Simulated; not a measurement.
H2GeOS, SMILES `[OH][Ge][SH]` (charge 0, multiplicity 3).

Cartesian coordinates (Å):
SMILES: [OH][Ge][SH]
```xyz
5

O     -1.6072    -0.4627    -0.2271
Ge    -0.2157    -0.0307     0.8523
S      1.7189     0.7051    -0.0674
H     -2.2188     0.2782    -0.3237
H      2.3227    -0.4899    -0.2341
```
Charge 0, spin multiplicity 3.

Q: Give the CASSCF energy, the corrected energy and the weight of the reference for frozen-core fic-MRCISD+Q@CASSCF(2e,2o)/cc-pVTZ // B3LYP-D3(BJ)/def2-TZVP run with an electronic-structure code.

A: 
```json
{
 "CASSCF energy": "-2548.9942 Ha",
 "corrected_energy": "-2549.5888 Ha",
 "weight_of_the_reference": "0.870"
}
```
